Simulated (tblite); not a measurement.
Compound: C5H16NPSi.
Bonds: C1–N2, N2–Si3, Si3–P4, N2–C5, C5–C6, C5–C7, C5–C8. Hydrogens: H9, H10, H11 on C1; H12, H13 on Si3; H14, H15 on P4; H16, H17, H18 on C6; H19, H20, H21 on C7; H22, H23, H24 on C8.

Computed with GFN2-xTB (tblite), gas phase: L-BFGS steps from a force-field or distance-geometry start until the largest atomic force falls under 0.01 eV/Å.

Step 17: E = -709.0812 eV
```
atom  x, y, z in Å  |  force x, y, z in eV/Å
C1      0.8347   -1.5610    0.3435    0.005  -0.053  -0.013
N2      0.4302   -0.1677    0.4137   -0.026  -0.066  -0.024
Si3     1.6047    1.0135   -0.0631   -0.119   0.039   0.094
P4      3.3436   -0.0372   -1.0096    0.040  -0.020  -0.026
C5     -1.0027    0.0815    0.2015    0.014   0.014  -0.026
C6     -1.9013   -0.8853    0.9930    0.062   0.034   0.006
C7     -1.3105   -0.0765   -1.2927    0.041   0.028  -0.027
C8     -1.3240    1.5104    0.6627   -0.021   0.010  -0.045
H9      0.2194   -2.1778    0.9943    0.035   0.031   0.064
H10     1.8619   -1.6571    0.6890   -0.002   0.023   0.000
H11     0.7820   -1.9698   -0.6716    0.004  -0.002  -0.014
H12     1.2433    1.9821   -1.1228   -0.045  -0.109   0.125
H13     1.9660    1.7841    1.1414    0.005  -0.029  -0.021
H14     4.2175    1.0065   -0.7834    0.000  -0.031  -0.003
H15     3.7652   -0.7312    0.1055    0.077   0.097   0.029
H16    -1.7425   -0.7783    2.0630    0.056   0.034   0.011
H17    -1.7318   -1.9231    0.7197   -0.067   0.035  -0.058
H18    -2.9433   -0.6556    0.7727    0.081   0.020   0.026
H19    -1.1473   -1.1067   -1.6011   -0.146  -0.002  -0.005
H20    -2.3296    0.2198   -1.5296    0.013  -0.068   0.049
H21    -0.6205    0.5462   -1.8540   -0.052   0.075  -0.112
H22    -0.6594    1.8123    1.4671   -0.051  -0.075  -0.012
H23    -1.2200    2.2173   -0.1537    0.119   0.027  -0.012
H24    -2.3475    1.5731    1.0222   -0.023  -0.013  -0.008
```

Step 18: E = -709.0865 eV
```
atom  x, y, z in Å  |  force x, y, z in eV/Å
C1      0.8337   -1.5656    0.3447   -0.008   0.025  -0.015
N2      0.4310   -0.1705    0.4062   -0.110  -0.041  -0.029
Si3     1.6058    1.0141   -0.0624   -0.122  -0.051   0.034
P4      3.3477   -0.0377   -1.0111   -0.043  -0.017   0.008
C5     -1.0051    0.0815    0.1966    0.096  -0.020   0.003
C6     -1.8994   -0.8864    0.9944    0.113   0.077  -0.057
C7     -1.3158   -0.0756   -1.2983    0.069   0.031   0.039
C8     -1.3215    1.5118    0.6616    0.005  -0.085  -0.089
H9      0.2168   -2.1772    0.9978    0.033   0.023   0.079
H10     1.8595   -1.6548    0.6943    0.015  -0.009  -0.017
H11     0.7793   -1.9785   -0.6680    0.026  -0.012  -0.024
H12     1.2449    1.9872   -1.1165   -0.049  -0.101   0.111
H13     1.9665    1.7763    1.1442    0.021  -0.003   0.018
H14     4.2103    1.0121   -0.7846    0.047   0.000   0.000
H15     3.7628   -0.7199    0.1134    0.092   0.086   0.024
H16    -1.7305   -0.7746    2.0621    0.039   0.010   0.014
H17    -1.7309   -1.9239    0.7178   -0.076   0.053  -0.036
H18    -2.9410   -0.6547    0.7787    0.052   0.015   0.036
H19    -1.1534   -1.1072   -1.6052   -0.150   0.034  -0.011
H20    -2.3363    0.2217   -1.5283    0.027  -0.072   0.027
H21    -0.6248    0.5489   -1.8581   -0.086   0.045  -0.107
H22    -0.6565    1.8033    1.4696   -0.077  -0.052  -0.023
H23    -1.2082    2.2158   -0.1562    0.106   0.047   0.019
H24    -2.3468    1.5735    1.0151   -0.020   0.017  -0.003
```

Step 19: E = -709.0935 eV
```
atom  x, y, z in Å  |  force x, y, z in eV/Å
C1      0.8322   -1.5712    0.3460   -0.019   0.095  -0.010
N2      0.4305   -0.1749    0.3958   -0.160  -0.007  -0.020
Si3     1.6048    1.0137   -0.0607   -0.073  -0.159  -0.027
P4      3.3523   -0.0385   -1.0124   -0.133   0.003   0.064
C5     -1.0067    0.0812    0.1899    0.151  -0.049   0.021
C6     -1.8950   -0.8863    0.9955    0.130   0.100  -0.102
C7     -1.3218   -0.0739   -1.3049    0.070   0.024   0.086
C8     -1.3182    1.5121    0.6585    0.033  -0.158  -0.114
H9      0.2141   -2.1758    1.0039    0.031   0.011   0.086
H10     1.8565   -1.6518    0.7008    0.030  -0.043  -0.041
H11     0.7762   -1.9901   -0.6635    0.047  -0.024  -0.027
H12     1.2460    1.9918   -1.1060   -0.064  -0.069   0.071
H13     1.9676    1.7658    1.1480    0.036   0.022   0.061
H14     4.2018    1.0196   -0.7865    0.086   0.028  -0.004
H15     3.7615   -0.7035    0.1243    0.106   0.069   0.015
H16    -1.7137   -0.7696    2.0608    0.024  -0.020   0.005
H17    -1.7313   -1.9237    0.7145   -0.070   0.062  -0.010
H18    -2.9368   -0.6531    0.7875    0.014   0.023   0.044
H19    -1.1643   -1.1071   -1.6109   -0.128   0.062  -0.021
H20    -2.3443    0.2227   -1.5259    0.029  -0.058   0.004
H21    -0.6322    0.5532   -1.8657   -0.117   0.003  -0.092
H22    -0.6543    1.7903    1.4722   -0.097  -0.023  -0.027
H23    -1.1906    2.2146   -0.1587    0.079   0.060   0.056
H24    -2.3459    1.5744    1.0055   -0.003   0.048  -0.015
```

Task: Estimate the geometry and energy of step 20. (The exact step hangs on the optimiser's Hessian estimate; all steps are aligned on step 19, rigid shifts and turns removed.)

Result: E = -709.1031 eV, largest force 0.248 eV/Å
```
atom  x, y, z in Å  |  force x, y, z in eV/Å
C1      0.8299   -1.5777    0.3479   -0.024   0.132   0.001
N2      0.4283   -0.1813    0.3819   -0.152   0.024   0.004
Si3     1.6025    1.0101   -0.0572    0.018  -0.238  -0.065
P4      3.3573   -0.0397   -1.0126   -0.203   0.044   0.135
C5     -1.0068    0.0802    0.1805    0.155  -0.063   0.024
C6     -1.8873   -0.8841    0.9952    0.099   0.091  -0.112
C7     -1.3295   -0.0712   -1.3125    0.037   0.005   0.099
C8     -1.3134    1.5102    0.6525    0.056  -0.180  -0.111
H9      0.2123   -2.1743    1.0132    0.029   0.003   0.081
H10     1.8528   -1.6472    0.7084    0.040  -0.079  -0.075
H11     0.7722   -2.0055   -0.6575    0.068  -0.034  -0.018
H12     1.2442    1.9944   -1.0889   -0.084  -0.016   0.004
H13     1.9697    1.7528    1.1544    0.043   0.032   0.091
H14     4.1921    1.0299   -0.7899    0.105   0.040  -0.018
H15     3.7628   -0.6803    0.1392    0.118   0.043   0.003
H16    -1.6898   -0.7623    2.0576    0.008  -0.059  -0.016
H17    -1.7336   -1.9217    0.7090   -0.047   0.058   0.019
H18    -2.9301   -0.6494    0.7998   -0.026   0.042   0.051
H19    -1.1818   -1.1058   -1.6187   -0.080   0.072  -0.038
H20    -2.3549    0.2228   -1.5214    0.017  -0.026  -0.016
H21    -0.6452    0.5590   -1.8784   -0.135  -0.044  -0.067
H22    -0.6540    1.7716    1.4754   -0.108   0.013  -0.024
H23    -1.1650    2.2136   -0.1610    0.039   0.065   0.095
H24    -2.3445    1.5757    0.9911    0.027   0.075  -0.046
```

The energy changes by -0.0096 eV. The first-order estimate −F·Δx gives -0.0129 eV and the mean of the old and new forces, exact on a quadratic surface, -0.0096 eV. The step makes an angle of 73° with the force vector and moves no atom by more than 0.028 Å.

The cost below is that of the whole relaxation. On one thread, Arm Neoverse V2 (aarch64), shared host, this took 1.2 s of wall time.
